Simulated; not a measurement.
Consider the cleavage of the Si–Si bond: `CB[SiH2][SiH2]Cl` + `[SH][GeH2][Cl]` → `Cl[SiH2][S][GeH2][Cl]` + `CB[SiH3]`.

Computed with an electronic-structure code on PBE0-D4/def2-TZVP structures; ΔE is electronic, products minus reactants. CCSD(T)/CBS is the MP2 limit (def2-TZVPP, def2-QZVPP) plus CCSD(T) − MP2 in def2-TZVPP, frozen cores. DFT in def2-TZVPP. B3LYP here is the variant with VWN-RPA as its local correlation; programs differ in this. For Ge outer-core shells are correlated without core-valence functions, which leaves a few kJ/mol of doubt a bond. Scalar relativity is left out up to krypton. One conformer a species, not always the lowest.

`CB[SiH2][SiH2]Cl`:

Cartesian coordinates in Å:
```
C 0.834 -1.891 -0.687
B -0.302 -1.307 0.187
Si -0.078 0.354 1.296
Si -0.652 2.107 -0.154
Cl 0.435 1.897 -1.906
H 1.853 -1.676 -0.359
H 0.705 -1.358 -1.646
H 0.726 -2.952 -0.921
H -1.407 -1.767 0.102
H -1.002 0.458 2.462
H 1.315 0.617 1.759
H -0.337 3.450 0.396
H -2.089 2.069 -0.528
```

`[SH][GeH2][Cl]`:

Cartesian coordinates in Å:
```
S 1.171 -1.064 0.796
Ge -0.483 0.210 0.083
Cl -1.006 -0.281 -1.951
H 2.095 -0.447 0.042
H -0.083 1.688 0.069
H -1.695 -0.106 0.960
```

`Cl[SiH2][S][GeH2][Cl]`:

```xyz
9

Cl    0.312    1.556   -1.922
Si    1.369    0.909   -0.284
S     0.113    0.602    1.402
Ge   -1.381   -0.794    0.546
Cl   -0.385   -2.479   -0.350
H     2.315    1.970    0.123
H     2.065   -0.331   -0.682
H    -2.200   -0.129   -0.561
H    -2.208   -1.305    1.728
```

`CB[SiH3]`:

```xyz
10

C    -0.967   -0.865    0.902
B    -0.643    0.139   -0.234
Si    1.216    0.779   -0.693
H    -0.987   -1.835    0.372
H    -1.961   -0.755    1.341
H    -0.213   -0.965    1.684
H    -1.543    0.540   -0.921
H     1.497    0.655   -2.152
H     2.301    0.077    0.050
H     1.300    2.231   -0.349
```

| level | ΔE (kcal/mol) | difference from CCSD(T)/CBS |
| --- | --- | --- |
| PBE-D4 | -10.8 | 3.2 |
| r2SCAN-D4 | -12.6 | 1.4 |
| PBE0-D4 | -11.8 | 2.2 |
| B3LYP-D4 | -13.2 | 0.8 |
| ωB97X-V | -13.2 | 0.8 |
| ωB97M-V | -14.4 | -0.4 |
| B2PLYP | -13.5 | 0.5 |
| PBE | -10.1 | 3.9 |
| r2SCAN | -12.5 | 1.5 |
| PBE0 | -11.2 | 2.8 |
| B3LYP | -12.0 | 2.0 |
| HF/def2-TZVPP | -14.7 | -0.7 |
| MP2/def2-TZVPP | -15.7 | -1.7 |
| SCS-MP2/def2-TZVPP | -15.4 | -1.4 |
| CCSD/def2-TZVPP | -13.3 | 0.7 |
| CCSD(T)/def2-TZVPP | -13.3 | 0.7 |
| HF/def2-QZVPP | -14.8 | -0.8 |
| MP2/def2-QZVPP | -16.1 | -2.1 |
| SCS-MP2/def2-QZVPP | -15.7 | -1.7 |
| HF/CBS(def2) | -14.8 | -0.8 |
| MP2/CBS(def2) | -16.4 | -2.4 |
| CCSD/CBS(def2) | -13.9 | 0.1 |
| CCSD(T)/CBS | -14.0 | 0 |

Largest T1 diagnostic among the species: 0.012.

The D4 term adds −1.2 kcal/mol with B3LYP and −0.6 kcal/mol with PBE0; it sums over pairs of atoms, weighted by their polarisabilities, and B3LYP, whose exchange is more repulsive, gets the larger term. From PBE to PBE0 (25 % exact exchange), in def2-TZVPP and without D4, ΔE moves by −1.2 kcal/mol.

CCSD(T)/CBS has its own doubt, a few kJ/mol and more with outer-core shells, so smaller differences from it don't rank the levels.

Wall times of runs on species here (6 to 13 atoms): PBE-D4/def2-TZVPP single point (4 runs), 1.9 to 14 s each on 2 to 4 threads, plus one NVIDIA H100 GPU for one of the runs; r2SCAN-D4/def2-TZVPP single point (4 runs), 4.1 to 14 s each on 2 to 4 threads, plus one NVIDIA H100 GPU for one of the runs; B97M-V/def2-TZVPP single point (2 runs), 6 to 11 s each on 2 threads; wB97M-V/def2-TZVPP single point (4 runs), 8.5 to 18 s each on 2 to 4 threads, plus one NVIDIA H100 GPU for one of the runs; PBE0-D4/def2-TZVP relaxation (4 runs), 17 to 80 s each on 2 to 4 threads, plus one NVIDIA H100 GPU for one of the runs; PBE0-D4/def2-TZVP vibrational analysis (2 runs), 61 s to 1.8 min each on 2 threads. They ran on AMD EPYC 7R13 or Arm Neoverse V1 (where recorded). Some hosts and some GPUs were shared, and the program was a development build.
